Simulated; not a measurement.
One geometry of GeC₄⁺, several levels of theory.

```yaml
crystal:
  periodic: [false, false, false]
  atoms:
    - {symbol: Ge, position_ang: [-1.976268, -2.163891, -0.728407]}
    - {symbol: C, position_ang: [0.938884, 1.027907, 0.345546]}
    - {symbol: C, position_ang: [0.055392, 0.061150, 0.021735]}
    - {symbol: C, position_ang: [1.743022, 1.907266, 0.639259]}
    - {symbol: C, position_ang: [-0.761029, -0.832442, -0.278133]}
basis:
  gaussian: {orbitals: STO-3G}
total_charge: 1
magnetization: {spin_polarized: true, initial_magnetization: 1}
hamiltonian: {xc: hf}
scf: {omitted_lower_state_checks: [starts]}
output: {orbitals: {seedname: orbitals}}
```

The file start.molden holds the orbitals of an earlier run on this structure, at another level or in another basis.

```sh
$ dft run in.yaml --threads 4 --pin off --events-out ev --progress --plain --max-ram 4787MiB
```

Shortened log:

```
Functional definition: HF
448 factors; integrals over basis functions are off by at most 4.4e-5 eV
mean field evaluation 1: about -59875.4171 eV, gradient 2.5e1 eV
mean field evaluation 2: about -59875.4356 eV, gradient 2.5e1 eV
mean field evaluation 4: about -59884.0868 eV, gradient 7.8e0 eV
mean field evaluation 8: about -59889.1800 eV, gradient 4.6e0 eV
mean field evaluation 16: about -59890.8468 eV, gradient 9.0e-2 eV
mean field -59890.84702560 eV, -2200.9480327166 hartree, gradient 1.7e-5 eV, S^2 2.119507; 0 other end points of the search recorded, 0 dependent functions left out
reference -59890.84702560 eV, -2200.9480327166 hartree; 28, 27 occupied and 10, 11 virtual orbitals, 448 factors
Total energy: -59890.84702560 eV, -2200.9480327166 hartree
Checks for a lower state left out: starts
```

Hardware: 4 threads of Intel Xeon 6975P-C on a shared host. Wall time 0.2 s.

First input, but with `gaussian: {orbitals: def2-TZVP, initial_orbitals: start.molden}`, `hamiltonian: {xc: pbe0, dispersion: d4}` (abridged; 1.8 s):

```
Functional definition: PBE0
mean field -60639.83314396 eV, -2228.4727648853 hartree, gradient 2.2e-5 eV, S^2 0.888926
Total energy: -60639.93564002 eV, -2228.4765315461 hartree
Checks for a lower state left out: starts
```

First input, but with `gaussian: {orbitals: def2-TZVP, initial_orbitals: start.molden}`, `hamiltonian: {xc: r2scan, dispersion: d4}` (abridged; 2.5 s):

```
Functional definition: r2SCAN
mean field -60649.57758902 eV, -2228.8308666364 hartree, gradient 1.6e-5 eV, S^2 0.930026
Total energy: -60649.60632032 eV, -2228.8319224919 hartree
Checks for a lower state left out: starts
```

As the first input, with `gaussian: {orbitals: def2-TZVPP, initial_orbitals: start.molden}`, `correlation: {method: ccsd_t}`, `scf: {omitted_lower_state_checks: [starts, cluster_reference]}` and without the key `hamiltonian` (abridged; 43 s):

```
Functional definition: HF
mean field -60583.93690228 eV, -2226.4186158913 hartree, gradient 3.0e-6 eV, S^2 1.961124
13 core orbitals not correlated: weight in the atoms' cores, before any rotation towards them, 1.000 or more for the frozen orbitals, at most 0.000 for the correlated occupied ones
second order -17.92618074 eV of doubles, -0.00000000 eV of singles
cycle   1  -17.93447727 eV  change   -8.3e-3 eV  update   1.6e-1
cycle   2  -18.81122489 eV  change   -8.8e-1 eV  update   7.4e-2
cycle   3  -19.22826965 eV  change   -4.2e-1 eV  update   6.4e-2
cycle   4  -19.35897321 eV  change   -1.3e-1 eV  update   3.7e-2
cycle   5  -19.45350664 eV  change   -9.5e-2 eV  update   2.4e-2
cycle   6  -19.49293469 eV  change   -3.9e-2 eV  update   1.1e-2
cycle   7  -19.50527168 eV  change   -1.2e-2 eV  update   5.6e-3
cycle   8  -19.51086280 eV  change   -5.6e-3 eV  update   2.4e-3
cycle   9  -19.51201662 eV  change   -1.2e-3 eV  update   1.1e-3
cycle  10  -19.51158775 eV  change    4.3e-4 eV  update   6.0e-4
cycle  11  -19.51202476 eV  change   -4.4e-4 eV  update   3.6e-4
cycle  12  -19.51216100 eV  change   -1.4e-4 eV  update   1.9e-4
cycle  13  -19.51216191 eV  change   -9.1e-7 eV  update   9.0e-5
cycle  14  -19.51224417 eV  change   -8.2e-5 eV  update   4.1e-5
cycle  15  -19.51223019 eV  change    1.4e-5 eV  update   2.0e-5
cycle  16  -19.51225450 eV  change   -2.4e-5 eV  update   1.2e-5
cycle  17  -19.51227333 eV  change   -1.9e-5 eV  update   5.5e-6
cycle  18  -19.51228656 eV  change   -1.3e-5 eV  update   3.3e-6
perturbative correction -1.21961006 eV, -0.0448198429 hartree
WARN: the results are in doubt because among natural orbitals full CI differs from the method by -0.086 eV
Total energy: -60604.66879889 eV, -2227.1804990394 hartree
In doubt: among natural orbitals full CI differs from the method by -0.086 eV
Checks for a lower state left out: starts, cluster_reference
```

First input, but with `gaussian: {orbitals: def2-TZVP, initial_orbitals: start.molden}`, `hamiltonian: {xc: pbe, dispersion: d4}`, `output: {forces: true, orbitals: {seedname: orbitals}}` (abridged; 1.5 s):

```
Functional definition: PBE
mean field -60638.70775088 eV, -2228.4314074525 hartree, gradient 1.1e-5 eV, S^2 0.814078
Total energy: -60638.82819518 eV, -2228.4358336989 hartree
Atom 0 force    -0.045949    -0.050153    -0.016475 eV/Å
Atom 1 force    -0.366763    -0.400616    -0.132834 eV/Å
Atom 2 force     0.449028     0.490447     0.162458 eV/Å
Atom 3 force     0.020858     0.022730     0.007541 eV/Å
Atom 4 force    -0.057175    -0.062408    -0.020690 eV/Å
Dipole moment:     0.108984     0.119154     0.039580 e Å
Checks for a lower state left out: starts
```

The first input with `gaussian: {orbitals: def2-TZVP, initial_orbitals: start.molden}`, `hamiltonian: {xc: {name: BHLYP}, dispersion: d4}` (abridged; 2.9 s):

```
Functional definition: BHLYP
mean field -60649.15264320 eV, -2228.8152501654 hartree, gradient 4.1e-5 eV, S^2 0.945178
Total energy: -60649.31204711 eV, -2228.8211081510 hartree
Checks for a lower state left out: starts
```

The first input with `gaussian: {orbitals: def2-TZVP, initial_orbitals: start.molden}`, `hamiltonian: {xc: {name: r2SCAN0}, dispersion: d4}` (abridged; 3.4 s):

```
Functional definition: r2SCAN0
mean field -60648.20934261 eV, -2228.7805845080 hartree, gradient 2.6e-5 eV, S^2 1.053686
Total energy: -60648.24413483 eV, -2228.7818630988 hartree
Checks for a lower state left out: starts
```

Geometry: B3LYP-D4/def2-SVP.

Correlated methods freeze 13 core orbitals; core or outer-core shells of Ge are correlated, in sets that lack core-valence functions. At HF/STO-3G, PBE0-D4/def2-TZVP, r2SCAN-D4/def2-TZVP, CCSD(T)/def2-TZVPP and others the charge 1 doublet is spin-contaminated (final ⟨S²⟩ up to 2.12, 0.75 for a pure state). At CCSD(T)/def2-TZVPP the program marks the result for the charge 1 doublet as doubtful (large difference). At CCSD(T)/def2-TZVPP T1 of the charge 1 doublet is large (up to 0.061), so the single-reference result is doubtful. The structure comes from a short search, and lower isomers may exist.
